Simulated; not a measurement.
CH9NOSi2 can be A, `N[SiH2][SiH2]CO`, or B, `CN([SiH3])[SiH2]O`.

Calculated with an electronic-structure code (gas phase, PBE0-D4/def2-TZVP geometries, no zero-point term in ΔE). CCSD(T)/CBS adds triple-zeta CCSD(T) − MP2 to the extrapolated MP2 energy (def2 sets, frozen cores). DFT in def2-TZVPP. B3LYP here is the variant with VWN-RPA as its local correlation; programs differ in this. One conformer a species, not always the lowest.

A:

```xyz
14

N     2.133   -1.927   -0.498
Si    0.791   -0.916   -0.907
Si    0.007    0.474    0.822
C    -1.369    1.647    0.234
O    -2.491    0.939   -0.279
H     3.005   -1.502   -0.227
H     1.961   -2.756    0.050
H    -0.309   -1.813   -1.350
H     1.198   -0.040   -2.042
H     1.130    1.271    1.403
H    -0.559   -0.358    1.930
H    -0.996    2.264   -0.587
H    -1.662    2.342    1.034
H    -2.839    0.376    0.417
```

B:

```xyz
14

C    -1.311    0.629    0.586
N    -0.090    0.246   -0.120
Si   -0.238    0.032   -1.831
Si    1.317   -0.153    0.782
O     1.415   -1.708    1.318
H    -1.079    0.967    1.599
H    -2.026   -0.198    0.662
H    -1.814    1.458    0.077
H    -0.724    1.294   -2.456
H     1.091   -0.337   -2.375
H    -1.228   -1.031   -2.167
H     2.493    0.006   -0.096
H     1.323    0.760    1.959
H     0.872   -1.966    2.063
```

Task: Which isomer does CCSD(T)/CBS put lower? Give the gap. (Best estimate.)

Result: The calculation gave: B, by 49.3 kcal/mol.

Task: Give E(B) − E(A) in kcal/mol with r2SCAN-D4, CCSD(T)/def2-TZVPP, ωB97M-V, B2PLYP, PBE0-D4, B3LYP-D4, MP2/def2-TZVPP. (Estimate.)

Result: The calculation gave: r2SCAN-D4 -46.2, CCSD(T)/def2-TZVPP -49.5, ωB97M-V -49.1, B2PLYP -49.3, PBE0-D4 -43.6, B3LYP-D4 -47.8, MP2/def2-TZVPP -53.0. None reverses the order clearly.

Largest T1 diagnostic: 0.012.

The D4 term adds −1.4 kcal/mol with B3LYP and −0.7 kcal/mol with PBE0; it sums over pairs of atoms, weighted by their polarisabilities, and B3LYP, whose exchange is more repulsive, gets the larger term. From PBE to PBE0 (25 % exact exchange), in def2-TZVPP and without D4, E(B) − E(A) moves by −3.0 kcal/mol.

Wall times of runs on species here (14 atoms): PBE0-D4/def2-TZVPP single point (2 runs), 1.7 to 10 s each on 2 to 4 threads, plus one NVIDIA H100 GPU for one of the runs; B3LYP-D4/def2-TZVPP single point (2 runs), 2.6 to 10 s each on 2 to 4 threads, plus one NVIDIA H100 GPU for one of the runs; wB97M-V/def2-TZVPP single point (2 runs), 5.5 to 11 s each on 2 to 4 threads, plus one NVIDIA H100 GPU for one of the runs; CCSD(T)/def2-TZVPP single point (2 runs), 11 s to 3.9 min each on 2 to 4 threads, plus one NVIDIA H100 GPU for one of the runs. They ran on AMD EPYC 7R13 or AMD EPYC 9R45. The hosts and some GPUs were shared, and the program was a development build.
